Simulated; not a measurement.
Here is a job for the program.
Input:
```yaml
crystal:
  periodic: [false, false, false]
  atoms:
    - {symbol: C, position_ang: [0.01788210, -0.12688834, -1.22755692]}
    - {symbol: C, position_ang: [0.01203885, -0.07902655, -0.00461356]}
    - {symbol: H, position_ang: [0.10093196, -0.67882411, -2.12908504]}
    - {symbol: O, position_ang: [-0.03505720, 0.23928919, 1.19026348]}
basis:
  gaussian:
    orbitals: aug-cc-pVDZ
hamiltonian:
  xc: {name: PBE-QIDH}
total_charge: -1
```

### Question
What total energy does the program with PBE-QIDH/aug-cc-pVDZ give?

### Answer
-151.7909 Eh

### Question
What is the computed MP2 correlation energy (PBE-QIDH/aug-cc-pVDZ, frozen core), before the functional scales it by 1/3?

### Answer
-0.5413 Eh

### Question
Predict the number of basis functions from PBE-QIDH/aug-cc-pVDZ.

### Answer
78
